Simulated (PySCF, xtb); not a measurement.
C4H5BFN, SMILES N#C[C@H]1CCB1F.

Harmonic wavenumbers (cm⁻¹) from GFN2-xTB (xtb) at its own minimum, in rising order: 44, 97, 190, 305, 326, 462, 503, 585, 687, 766, 874, 939, 1006, 1020, 1039, 1076, 1092, 1171, 1188, 1228, 1258, 1389, 1428, 1471, 2396, 2948, 2992, 3014, 3021, 3025.

Question: What does B3LYP-D3(BJ)/def2-SVP in PySCF give at its own minimum? (The exact figures need the calculation; the answer reports its results.)

Answer: 74, 106, 195, 324, 362, 494, 534, 588, 659, 735, 886, 913, 914, 975, 1028, 1078, 1135, 1157, 1217, 1252, 1311, 1385, 1448, 1483, 2369, 3046, 3056, 3074, 3120, 3141. Paired by order, the mean absolute difference is 36 cm⁻¹ and the zero-point energies are 53.7 and 54.4 kcal/mol.
